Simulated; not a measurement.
Computed with an electronic-structure code on PBE0-D4/def2-TZVP structures; ΔE is electronic, products minus reactants. CCSD(T)/CBS is the MP2 limit (def2-TZVPP, def2-QZVPP) plus CCSD(T) − MP2 in def2-TZVPP, frozen cores. Functionals use def2-TZVPP. B3LYP here is the variant with VWN-RPA as its local correlation; programs differ in this. def2 core potentials past Kr. For Sn outer-core shells are correlated without core-valence functions, which leaves a few kJ/mol of doubt a bond. Scalar relativity is left out up to krypton. Each species was taken in one conformer, which may not be the lowest.

Consider the redistribution: `C[O][Sn]([F])([F])[F]` + `C[O][Zn][OH]` → `C[O][Sn]([OH])([F])[F]` + `C[O][Zn][F]`.

| level | ΔE (kJ/mol) |
| --- | --- |
| r2SCAN0-D4 | -11.0 |
| B3LYP | -9.3 |

Question: What does CCSD(T)/CBS give? (Best estimate.)

Answer: the program gave: -13.0 kJ/mol. The listed levels differ from it by 2.0, 3.7 kJ/mol.

Largest T1 diagnostic among the species: 0.017.

Leaving LDA and LC-ωPBE aside and taking each functional with its dispersion term where it has one, the values, not all of them listed here, spread over 6.4 kJ/mol, from BHLYP-D4 to PBE-D4. From BLYP to BHLYP (50 % exact exchange), in def2-TZVPP and without D4, ΔE moves by −6.1 kJ/mol. In def2-TZVPP, CCSD(T) changes the Hartree–Fock value by +6.4 kJ/mol (the triples alone add +1.4 kJ/mol) and MP2 by +7.9 kJ/mol.

Wall times of runs on species here (7 to 10 atoms): PBE-D4/def2-TZVPP single point (4 runs), 1.8 to 8 s each on 2 to 4 threads; PBE0-D4/def2-TZVP vibrational analysis (3 runs), 81 s to 2.5 min each on 2 to 4 threads, plus one NVIDIA H100 GPU for one of the runs. They ran on AMD EPYC 7R13 or Arm Neoverse V1 (where recorded). Some hosts and some GPUs were shared, and the program was a development build.
